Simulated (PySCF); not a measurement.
# Electronic structure of Fm(63+) (fermium, charge +63) at the UHF level

Configuration: [Kr] 4d1, 2D determinant. All numbers are calculated (PySCF 2.14, the non-relativistic Hamiltonian (point nucleus), in an even-tempered Gaussian basis (17 s from 10 bohr⁻², ratio 2.5; 11 p from 13 bohr⁻², ratio 2.5; 8 d from 13 bohr⁻², ratio 2.5; 4 f from 53 bohr⁻², ratio 2.7; 3 g from 80 bohr⁻², ratio 2.7)).

| Item | Value |
| --- | --- |
| Total energy | -27964.792215 hartree |
| One-electron energy | -32437.2427 hartree |
| Hartree (Coulomb) energy | 4814.3088 hartree |
| Exchange energy | -341.8583 hartree |
| Kinetic energy | 27958.40337 hartree |
| ⟨S²⟩ | 0.7503 |
| ⟨L²⟩ | 6.003 |
| Sum of ⟨r⟩ | 5.536 bohr |
| Sum of ⟨r²⟩ | 1.290 bohr² |
| Traceless quadrupole moment −½Σ⟨3z² − r²⟩ along its main axis | 0.0238 e·bohr² |
| Density at the nucleus (Gaussians lack the cusp) | 716000 bohr⁻³ |
| Spin density at the nucleus | -0.618 bohr⁻³ |

```csv
shell,electrons,mean orbital energy (hartree),spread (hartree),"rms radius, mean of both spins (bohr)"
1s α,1,-4556.06741,0,0.0175
1s β,1,-4556.06168,0,0.0175
2s α,1,-923.96823,0,0.0681
2s β,1,-923.82254,0,0.0681
2p α,3,-900.12984,0.03195,0.0583
2p β,3,-899.98371,0.14146,0.0583
3s α,1,-337.03804,0,0.163
3s β,1,-336.95417,0,0.163
3p α,3,-325.66577,0.13019,0.155
3p β,3,-325.58746,0.21792,0.155
3d α,5,-305.08925,0.33513,0.134
3d β,5,-304.95587,0.24581,0.134
4s α,1,-166.85116,0,0.321
4s β,1,-166.57574,0,0.321
4p α,3,-161.48739,0.16860,0.313
4p β,3,-161.13270,0.27923,0.313
4d α,1,-152.81646,0,0.296
```

A non-relativistic calculation at this Z misses sizeable relativistic shifts. Spin-orbit coupling, absent here, splits the open shell strongly.

Spin-orbit constants ζ (cm⁻¹) from the X2C one-electron operator on these orbitals (non-relativistic here): bare nucleus, nucleus screened by l(l+1)(2l+1)/3 electrons, and screened by the Breit-Pauli mean field of the electrons.

```tsv
shell	bare	screened nucleus	mean field
2p	15740000	15430000	15260000
3p	3594000	3523000	3479000
3d	862500	776300	765300
4p	1203000	1179000	1165000
4d	283600	255300	251900
```

To first order the Landé constant is A = 251900 cm⁻¹, so the lowest level has J = 3/2 and lies 46.8 eV below the centre of the term. First order in ζ underestimates the shift of the j = l − 1/2 level at high Z.
